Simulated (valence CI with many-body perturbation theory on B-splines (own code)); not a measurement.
## Questions on Es⁹³⁺

Calculated by valence CI with perturbative core correlation (CI+MBPT): four valence electrons over a frozen Dirac-Fock core [He], a basis of 11 s, 11 p, 10 d, 8 f, 5 g, 2 h functions for each j, with the one-electron correlation potential Σ1 (screened to all orders), the two-electron term Σ2, the three-electron term Σ3, Breit, model QED; selected single and double excitations, second order for the rest, scaled by the run's own slope (own B-spline code, finite nucleus).

The last digits are not significant, and no measured levels were compared; by estimate large intervals hold to a few tenths of a per cent, small ones and those within an open d or f shell to about a per cent. Among the levels kept, up to 990 cm⁻¹ of a level comes from second order outside the variational space, and about a tenth of that is noise between levels of different J, which matters for small intervals.

Levels are named by their leading jj configuration (3d3/2^4 stands for four electrons in 3d with j = 3/2), which in mixed levels can hold well under half, so a name can repeat and another be missing.

Rates and lifetimes use the calculated energies. Strong lines usually hold to 10 to 20 %, long lifetimes can be off by a factor of two.

Task: What is the ground level?

Result: (2s^2 2p1/2^2) J=0, composition 67 % 2s2 2p2 3P + 33 % 2s2 2p2 1S.

Task: How well does LS coupling describe the low levels?

Result: Among the lowest 20 levels the leading LS term, summed over configurations, holds 69 % on average. For single configurations the figures are 69 % in LS and 100 % in jj coupling. Terms mix most in the J = 1 level at 6407 eV, where the leading one holds 32 %.

Task: What is the ionisation energy?

Result: 37441 eV; NIST lists 37400 ± 400 eV (theoretical).

Task: Among levels below 31530 eV, which E1 lines absorb most strongly from the ground level?

Result: to (2s^2 2p1/2 3d3/2) J=1 at 0.05281 nm, f = 0.909; to (2s 2p1/2^2 2p3/2) J=1 at 0.1935 nm, f = 0.469; to (2s 2p1/2^2 3p1/2) J=1 at 0.05610 nm, f = 0.283.

Task: Where does the other parity begin?

Result: At (2s 2p1/2^2 2p3/2) J=2, 6273 eV.

Timing: the calculation behind this took 1.7 min (wall time) on one thread of Arm Neoverse V1. The host was shared with other jobs.
